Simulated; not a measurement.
Exchange energies: the exact (Fock) value of the Kohn-Sham orbitals and density-functional approximations, in hartree. Species: Co4+ [Ar] 3d5; Al9+ [He] 2s2; Og [Rn] 5f14 6d10 7s2 7p6; Re [Xe] 4f14 5d5 6s2. All-electron calculation, non-relativistic Kohn-Sham, r2SCAN, spin-polarised, spherical densities, point nucleus; meta-GGA in the generalised Kohn-Sham scheme. Program: a radial shooting solver on a logarithmic mesh with Libxc functionals. Every spin shell is full or empty, so the densities are truly spherical. Functionals are evaluated on that one density, not self-consistently.

| functional | Co4+ | Al9+ | Og | Re |
|---|---|---|---|---|
| exact | -56.6583 | -10.0494 | -645.786 | -310.007 |
| LDA | -52.963 | -8.7866 | -624.92 | -298.14 |
| PBE | -56.362 | -9.9547 | -643.43 | -309.24 |
| PBEsol | -54.989 | -9.5287 | -635.60 | -304.58 |
| B86b | -56.666 | -10.041 | -645.31 | -310.33 |
| EV93 | -56.886 | -10.492 | -641.65 | -308.80 |
| APBE | -56.900 | -10.110 | -646.61 | -311.12 |
| SCAN | -56.795 | -10.008 | -645.21 | -310.44 |
| Tao-Mo | -56.368 | -10.119 | -640.29 | -307.71 |

Timing: 4 timed runs behind this needed 0.07 to 0.31 s of wall time each, on one thread (processor not recorded).
